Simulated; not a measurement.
A short molecular-dynamics run on Co(tmeda)(acac)2 (C₁₆H₃₀CoN₂O₄).

```yaml
crystal:
  periodic: [false, false, false]
  atoms:
    - {symbol: Co, position_ang: [0.132872, 0.001492, 0.133182]}
    - {symbol: N, position_ang: [0.281488, -0.163347, 2.359475]}
    - {symbol: C, position_ang: [-0.173054, 1.094127, 2.964799]}
    - {symbol: C, position_ang: [-0.544984, -1.278899, 2.838450]}
    - {symbol: C, position_ang: [1.713929, -0.409046, 2.592868]}
    - {symbol: C, position_ang: [2.595757, 0.457571, 1.696699]}
    - {symbol: N, position_ang: [2.357894, 0.193203, 0.268360]}
    - {symbol: C, position_ang: [2.975087, -1.062368, -0.175308]}
    - {symbol: C, position_ang: [2.820025, 1.304736, -0.572963]}
    - {symbol: H, position_ang: [-0.089737, 1.061473, 4.078846]}
    - {symbol: H, position_ang: [-1.229725, 1.267017, 2.686461]}
    - {symbol: H, position_ang: [0.409205, 1.947719, 2.573955]}
    - {symbol: H, position_ang: [-0.468534, -1.402339, 3.946313]}
    - {symbol: H, position_ang: [-0.231059, -2.206268, 2.326138]}
    - {symbol: H, position_ang: [-1.598241, -1.083023, 2.561884]}
    - {symbol: H, position_ang: [1.905125, -1.480832, 2.385092]}
    - {symbol: H, position_ang: [1.988139, -0.236855, 3.663836]}
    - {symbol: H, position_ang: [3.669986, 0.300590, 1.967253]}
    - {symbol: H, position_ang: [2.376774, 1.529012, 1.876973]}
    - {symbol: H, position_ang: [4.089110, -1.016181, -0.098361]}
    - {symbol: H, position_ang: [2.693201, -1.250295, -1.228472]}
    - {symbol: H, position_ang: [2.597029, -1.913692, 0.418598]}
    - {symbol: H, position_ang: [3.926815, 1.441343, -0.503780]}
    - {symbol: H, position_ang: [2.540194, 1.094146, -1.622514]}
    - {symbol: H, position_ang: [2.298994, 2.229769, -0.266605]}
    - {symbol: O, position_ang: [-1.898332, -0.066255, 0.206209]}
    - {symbol: C, position_ang: [-2.658501, 0.850464, -0.252865]}
    - {symbol: C, position_ang: [-4.102943, 0.450287, -0.488477]}
    - {symbol: C, position_ang: [-2.252679, 2.178979, -0.541957]}
    - {symbol: C, position_ang: [-0.956402, 2.700615, -0.317258]}
    - {symbol: C, position_ang: [-0.684389, 4.159885, -0.629821]}
    - {symbol: O, position_ang: [0.036430, 2.041890, 0.151045]}
    - {symbol: H, position_ang: [-4.732659, 1.281935, -0.856229]}
    - {symbol: H, position_ang: [-4.130294, -0.380867, -1.223460]}
    - {symbol: H, position_ang: [-4.535969, 0.052506, 0.452343]}
    - {symbol: H, position_ang: [-3.013796, 2.867762, -0.934277]}
    - {symbol: H, position_ang: [-1.587605, 4.713976, -0.946939]}
    - {symbol: H, position_ang: [0.075697, 4.222173, -1.436860]}
    - {symbol: H, position_ang: [-0.244662, 4.655826, 0.259909]}
    - {symbol: O, position_ang: [0.174072, -2.039353, 0.059486]}
    - {symbol: C, position_ang: [-0.289192, -2.715103, -0.924315]}
    - {symbol: C, position_ang: [-0.580388, -4.175557, -0.635318]}
    - {symbol: C, position_ang: [-0.526588, -2.210567, -2.225033]}
    - {symbol: C, position_ang: [-0.257248, -0.882703, -2.646477]}
    - {symbol: C, position_ang: [-0.505169, -0.501199, -4.093898]}
    - {symbol: O, position_ang: [0.193937, 0.047971, -1.898673]}
    - {symbol: H, position_ang: [-0.896724, -4.742895, -1.530544]}
    - {symbol: H, position_ang: [0.319295, -4.655157, -0.197665]}
    - {symbol: H, position_ang: [-1.380624, -4.241118, 0.131639]}
    - {symbol: H, position_ang: [-0.913378, -2.912557, -2.976859]}
    - {symbol: H, position_ang: [-0.864721, -1.344379, -4.712905]}
    - {symbol: H, position_ang: [0.428011, -0.095256, -4.535865]}
    - {symbol: H, position_ang: [-1.251488, 0.319624, -4.126114]}
basis:
  gaussian: {orbitals: def2-SVP, fitting: {mean_field: def2-universal-jkfit}}
magnetization: {spin_polarized: true, initial_magnetization: 3}
hamiltonian: {xc: {name: PBE}}
md: {timestep: 0.5 fs, n_steps: 25, ensemble: nvt_nose_hoover, temperature: 700, initial_velocities: maxwell_boltzmann, seed: 827}
scf: {omitted_lower_state_checks: [starts]}
```

```sh
$ dft run in.yaml --threads 2 --pin off --events-out ev --progress --plain --max-ram 32768MiB --backend cuda --devices 0, --max-vram 18GiB
```

```csv
step,time (fs),potential energy (eV),kinetic (eV),T (K),conserved (eV)
0,0.0,-65813.5681,4.6146,700,-65808.9535
1,0.5,-65813.4682,4.5168,685,-65808.9514
2,1.0,-65813.1956,4.2487,644,-65808.9470
3,1.5,-65812.8181,3.8767,588,-65808.9415
4,2.0,-65812.4205,3.4840,528,-65808.9366
5,2.5,-65812.0786,3.1450,477,-65808.9338
6,3.0,-65811.8368,2.9035,440,-65808.9336
7,3.5,-65811.6992,2.7643,419,-65808.9354
8,4.0,-65811.6387,2.7014,410,-65808.9380
9,4.5,-65811.6142,2.6748,406,-65808.9404
10,5.0,-65811.5867,2.6458,401,-65808.9422
11,5.5,-65811.5270,2.5854,392,-65808.9432
12,6.0,-65811.4187,2.4773,376,-65808.9435
13,6.5,-65811.2597,2.3196,352,-65808.9426
14,7.0,-65811.0666,2.1291,323,-65808.9404
15,7.5,-65810.8778,1.9443,295,-65808.9370
16,8.0,-65810.7505,1.8213,276,-65808.9332
17,8.5,-65810.7449,1.8186,276,-65808.9309
18,9.0,-65810.8966,1.9699,299,-65808.9318
19,9.5,-65811.1901,2.2597,343,-65808.9364
20,10.0,-65811.5551,2.6191,397,-65808.9428
21,10.5,-65811.8911,2.9506,448,-65808.9485
22,11.0,-65812.1091,3.1672,480,-65808.9512
23,11.5,-65812.1648,3.2252,489,-65808.9503
24,12.0,-65812.0693,3.1348,476,-65808.9466
25,12.5,-65811.8777,2.9496,447,-65808.9417
```

Velocities are drawn at the set temperature; a run this short doesn't reach equilibrium.

Frames (Å, forces in eV/Å):

```xyz
53
time=0.0 fs
Co    0.133    0.001    0.133    0.000    0.000    0.002
N     0.281   -0.163    2.359   -0.007   -0.007    0.036
C    -0.173    1.094    2.965   -0.008    0.014    0.042
C    -0.545   -1.279    2.838   -0.012   -0.015    0.035
C     1.714   -0.409    2.593    0.012   -0.009    0.036
C     2.596    0.458    1.697    0.036    0.009    0.013
N     2.358    0.193    0.268    0.036    0.007   -0.008
C     2.975   -1.062   -0.175    0.042   -0.014   -0.008
C     2.820    1.305   -0.573    0.035    0.016   -0.012
H    -0.090    1.061    4.079   -0.003    0.004    0.007
H    -1.230    1.267    2.686   -0.002    0.002    0.011
H     0.409    1.948    2.574   -0.003    0.005    0.011
H    -0.469   -1.402    3.946   -0.004   -0.004    0.006
H    -0.231   -2.206    2.326   -0.002   -0.003    0.009
H    -1.598   -1.083    2.562   -0.005   -0.007    0.010
H     1.905   -1.481    2.385    0.005   -0.002    0.008
H     1.988   -0.237    3.664    0.005    0.000    0.008
H     3.670    0.301    1.967    0.008    0.000    0.005
H     2.377    1.529    1.877    0.009    0.002    0.005
H     4.089   -1.016   -0.098    0.008   -0.003   -0.003
H     2.693   -1.250   -1.228    0.011   -0.002   -0.002
H     2.597   -1.914    0.419    0.012   -0.005   -0.003
H     3.927    1.441   -0.504    0.006    0.004   -0.004
H     2.540    1.094   -1.623    0.010    0.007   -0.005
H     2.299    2.230   -0.267    0.009    0.003   -0.002
O    -1.898   -0.066    0.206   -0.029    0.003    0.005
C    -2.659    0.850   -0.253   -0.037    0.005   -0.010
C    -4.103    0.450   -0.488   -0.030    0.001    0.000
C    -2.253    2.179   -0.542   -0.024    0.021   -0.005
C    -0.956    2.701   -0.317   -0.013    0.037    0.005
C    -0.684    4.160   -0.630    0.001    0.031   -0.011
O     0.036    2.042    0.151   -0.006    0.030   -0.010
H    -4.733    1.282   -0.856   -0.008    0.000    0.000
H    -4.130   -0.381   -1.223   -0.006   -0.003   -0.001
H    -4.536    0.053    0.452   -0.009   -0.001    0.001
H    -3.014    2.868   -0.934   -0.004    0.005   -0.002
H    -1.588    4.714   -0.947    0.001    0.006   -0.002
H     0.076    4.222   -1.437    0.001    0.009   -0.003
H    -0.245    4.656    0.260   -0.001    0.007   -0.001
O     0.174   -2.039    0.059   -0.010   -0.032   -0.008
C    -0.289   -2.715   -0.924    0.002   -0.036   -0.009
C    -0.580   -4.176   -0.635   -0.009   -0.031    0.001
C    -0.527   -2.211   -2.225   -0.006   -0.019   -0.025
C    -0.257   -0.883   -2.646   -0.005   -0.008   -0.038
C    -0.505   -0.501   -4.094   -0.001    0.000   -0.030
O     0.194    0.048   -1.899    0.004   -0.004   -0.030
H    -0.897   -4.743   -1.531   -0.002   -0.006    0.001
H     0.319   -4.655   -0.198   -0.001   -0.007   -0.001
H    -1.381   -4.241    0.132   -0.002   -0.008    0.000
H    -0.913   -2.913   -2.977   -0.002   -0.005   -0.003
H    -0.865   -1.344   -4.713   -0.001    0.000   -0.008
H     0.428   -0.095   -4.536    0.001    0.001   -0.008
H    -1.251    0.320   -4.126   -0.001    0.002   -0.007
53
time=6.0 fs
Co    0.130    0.008    0.120    0.123    0.086    0.326
N     0.307   -0.163    2.386   -0.982   -0.387   -1.213
C    -0.174    1.100    2.941   -0.661   -0.190   -0.580
C    -0.572   -1.279    2.841    2.188    0.071    1.486
C     1.717   -0.443    2.547    0.566    0.343    0.935
C     2.569    0.474    1.734    0.100    1.173   -0.596
N     2.350    0.256    0.283    1.144   -1.704    1.270
C     2.988   -1.015   -0.167    0.128   -1.130   -1.641
C     2.816    1.316   -0.564    0.744    0.667   -1.763
H    -0.047    0.955    4.039   -0.714    0.781    0.211
H    -1.210    1.284    2.480    0.699   -0.382    1.230
H     0.343    1.993    2.555    0.561   -0.117    0.109
H    -0.427   -1.326    3.995   -0.583   -0.134   -1.025
H    -0.081   -2.214    2.429   -1.084    0.506    0.054
H    -1.625   -1.069    2.581    0.105   -0.324   -0.211
H     1.890   -1.501    2.270    0.102   -0.018    0.254
H     2.161   -0.193    3.560   -0.768   -0.779    0.301
H     3.621    0.472    2.143    0.005   -0.483   -0.764
H     2.273    1.519    1.986   -0.185   -0.041   -0.306
H     4.108   -1.152   -0.151   -0.135    1.104    0.232
H     2.694   -1.070   -1.242    0.254   -0.102    0.077
H     2.696   -2.048    0.173   -0.817    1.034    0.717
H     3.911    1.541   -0.501    0.130   -0.368    0.252
H     2.637    1.026   -1.654   -0.110    0.382    1.004
H     2.322    2.274   -0.355   -0.515    0.000    0.106
O    -1.891   -0.068    0.205   -0.087   -0.929    0.190
C    -2.664    0.816   -0.247    1.424    2.398   -0.462
C    -4.064    0.491   -0.554   -1.349   -1.114   -0.966
C    -2.263    2.176   -0.494   -0.208    0.171    0.647
C    -0.989    2.753   -0.259    1.717   -3.305    0.154
C    -0.634    4.106   -0.672   -0.154    2.734    0.635
O     0.064    2.042    0.206   -2.157    1.279   -0.826
H    -4.732    1.231   -1.129    0.940   -0.567    1.037
H    -4.027   -0.444   -1.174   -0.162    0.190    0.173
H    -4.457    0.152    0.420   -0.768    0.052    0.052
H    -3.140    2.812   -0.698    0.420    0.363   -0.411
H    -1.481    4.792   -0.887   -0.322   -0.376   -0.158
H     0.056    4.245   -1.530    0.118   -0.607    0.048
H    -0.159    4.631    0.198    0.247   -0.250   -0.239
O     0.105   -2.058    0.062    0.508   -0.487   -0.387
C    -0.246   -2.755   -0.950   -1.904    0.242   -0.811
C    -0.585   -4.274   -0.604    1.642    1.841    0.111
C    -0.573   -2.182   -2.256    0.351   -0.779    1.011
C    -0.288   -0.851   -2.668    0.564   -0.893    1.226
C    -0.556   -0.517   -4.123    0.376    0.798    0.853
O     0.249    0.013   -1.863   -0.493   -0.093   -1.501
H    -0.783   -4.969   -1.466   -0.373    0.523    0.653
H     0.388   -4.558   -0.122   -0.403   -0.426   -0.088
H    -1.296   -4.143    0.258   -0.109   -0.696   -0.715
H    -1.068   -2.837   -2.991    0.230   -0.135    0.065
H    -0.886   -1.394   -4.697   -0.409    0.038   -0.048
H     0.403   -0.182   -4.562   -0.019    0.283   -0.124
H    -1.267    0.345   -4.084    0.083   -0.245   -0.580
53
time=12.5 fs
Co    0.128    0.015    0.109    0.200   -0.329    0.602
N     0.310   -0.172    2.386   -0.714   -0.576   -0.627
C    -0.176    1.100    2.909    1.861    0.105    1.391
C    -0.551   -1.266    2.864   -0.205    1.221    1.916
C     1.733   -0.467    2.526    0.086   -1.232    0.831
C     2.542    0.523    1.756    0.236   -0.002   -0.696
N     2.369    0.282    0.326    0.296   -0.848   -1.098
C     3.005   -0.983   -0.197   -1.079    0.529   -1.498
C     2.834    1.353   -0.581   -0.064    1.232    2.373
H    -0.223    1.089    4.038    0.189   -0.005   -0.234
H    -1.166    1.225    2.570   -1.782    0.389   -0.728
H     0.433    1.980    2.577   -0.363   -0.499    0.105
H    -0.539   -1.292    4.029   -0.058   -0.064   -1.163
H    -0.198   -2.197    2.489    0.536   -1.275   -0.575
H    -1.601   -1.152    2.530    0.107    0.247   -0.077
H     1.911   -1.563    2.202   -0.196    1.343    0.281
H     2.103   -0.395    3.580   -0.292   -0.162    0.257
H     3.600    0.505    2.095    0.256    0.019   -0.104
H     2.117    1.512    2.001    0.304    0.279   -0.185
H     4.118   -0.962   -0.119   -0.047   -0.137    0.300
H     2.759   -0.903   -1.328    0.380   -0.574    1.387
H     2.523   -1.939    0.161    0.411    0.717    0.079
H     3.927    1.543   -0.423   -0.122    0.162   -0.100
H     2.666    1.032   -1.571   -0.294   -0.497   -1.797
H     2.213    2.283   -0.424    0.524   -0.518    0.097
O    -1.886   -0.088    0.206   -0.222    0.072   -0.328
C    -2.634    0.841   -0.252   -0.152   -0.100    0.212
C    -4.047    0.488   -0.632    0.713   -2.107    2.670
C    -2.276    2.181   -0.424    0.154    1.600    0.491
C    -0.973    2.721   -0.194    0.697   -0.064   -0.984
C    -0.589    4.114   -0.704    0.086    1.029    1.369
O     0.048    2.068    0.249   -0.689   -0.190   -0.277
H    -4.579    1.181   -1.204   -1.014    1.603   -1.298
H    -3.980   -0.491   -1.108   -0.246   -0.504   -0.444
H    -4.598    0.298    0.346    0.161    0.130   -0.705
H    -3.144    2.879   -0.583    0.864   -0.274   -0.380
H    -1.486    4.786   -0.875    0.697   -0.423   -0.020
H     0.061    4.066   -1.628   -0.531   -0.154    0.489
H     0.079    4.580    0.133   -0.872   -0.406   -1.190
O     0.041   -2.089    0.053    0.732   -0.584   -1.055
C    -0.256   -2.791   -0.995   -1.846    0.417    1.090
C    -0.542   -4.320   -0.567    1.024    2.255   -0.350
C    -0.612   -2.175   -2.260    0.206   -1.094    0.577
C    -0.306   -0.844   -2.657    0.352   -0.965    0.583
C    -0.598   -0.515   -4.131    0.619   -0.422   -0.056
O     0.298   -0.026   -1.859   -0.470    0.321   -1.495
H    -0.803   -5.085   -1.284   -0.235   -0.278   -0.923
H     0.378   -4.612   -0.050    0.412   -0.310    0.188
H    -1.295   -4.256    0.217   -0.564    0.025    0.332
H    -1.153   -2.804   -2.988    0.314   -0.123    0.008
H    -1.033   -1.418   -4.679    0.458    0.910    0.523
H     0.365   -0.193   -4.632   -0.556   -0.225    0.234
H    -1.290    0.333   -4.220   -0.259    0.334    0.002
```

Hardware: 2 threads of AMD EPYC 7R13 on a shared host and a share (18 GiB) of an NVIDIA H100 80GB HBM3. Wall time 3.2 min.
